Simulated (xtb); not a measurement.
hydrogen isocyanide (CHN), singlet, geometry from GFN2-xTB.

The xtb input:
```
$ xtb mol.xyz --gfn 0 --json

# file mol.xyz
3

C     -0.00000000    -0.00000000    -0.73320915
N      0.00000000     0.00000000     0.42522810
H      0.00000000     0.00000000     1.42265821
```

Task: What does this run give for the HOMO-LUMO gap, partial charges in atom order, total energy?

Result: 
```
Quantity                                           Result
-----------------------------  --------------------------
HOMO-LUMO gap                                     5.84 eV
partial charges in atom order  C1 0.37, N2 -0.85, H3 0.48
total energy                                   -5.5528 Eh
```
